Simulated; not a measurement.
C5HF8InO2, SMILES `FC(F)(F)C1=CC(C(F)(F)F)=[O+][In-]([F])([F])[O]1`. Charge 0, multiplicity 1. In takes the def2 core potential. The structure was optimised at the PBE0-D4/def2-TZVP level.

```xyz
17

F    -0.771   -3.378   -0.253
C    -0.032   -2.632    0.561
F     1.160   -3.201    0.695
F    -0.620   -2.606    1.754
C     0.133   -1.223   -0.040
C    -0.326   -0.130    0.686
C    -0.230    1.184    0.243
C    -0.777    2.310    1.142
F    -1.291    1.844    2.277
F     0.203    3.155    1.443
F    -1.727    2.974    0.494
O     0.258    1.621   -0.831
In    1.119    0.446   -2.356
F     3.020    0.737   -2.395
F    -0.030    0.454   -3.899
O     0.690   -1.243   -1.168
H    -0.781   -0.311    1.646
```

(1) What is the dipole moment at PBE/def2-TZVPP? (An estimate is asked.)

(2) And with r2SCAN, B3LYP, ωB97M-V? (An estimate is asked.)

(3) Give the Mulliken charges with PBE, ωB97M-V, B3LYP in def2-TZVPP. (Estimate.)

Answers

(1) The calculation gave: 2.83 D, with components (-1.20, -0.48, 2.52) D in this frame, pointing from negative to positive charge.

(2) The program gave: r2SCAN 2.91 D, B3LYP 2.97 D, ωB97M-V 2.96 D.

(3) The program gave:
```
atom    PBE  ωB97M-V  B3LYP
  F1  -0.11    -0.14  -0.15
  C2   0.39     0.48   0.52
  F3  -0.11    -0.14  -0.15
  F4  -0.12    -0.15  -0.16
  C5   0.13     0.20   0.16
  C6  -0.17    -0.19  -0.18
  C7   0.13     0.20   0.16
  C8   0.39     0.48   0.52
  F9  -0.12    -0.15  -0.16
 F10  -0.11    -0.14  -0.15
 F11  -0.11    -0.14  -0.15
 O12  -0.30    -0.40  -0.37
In13   1.11     1.26   1.27
 F14  -0.41    -0.46  -0.46
 F15  -0.41    -0.46  -0.46
 O16  -0.30    -0.40  -0.37
 H17   0.12     0.14   0.15
```

B3LYP here is the variant with VWN-RPA as its local correlation; programs differ in this.

Wall times of runs on this molecule (17 atoms): PBE0-D4/def2-TZVPP single point, 3.6 s; B97M-V/def2-TZVPP single point, 4.5 s; wB97M-V/def2-TZVPP single point, 8.5 s; PBE0-D4/def2-TZVP relaxation, 37 s. They ran on one NVIDIA H100 GPU, with 11 threads of AMD EPYC 7R13. The hosts were shared, and the program was a development build.
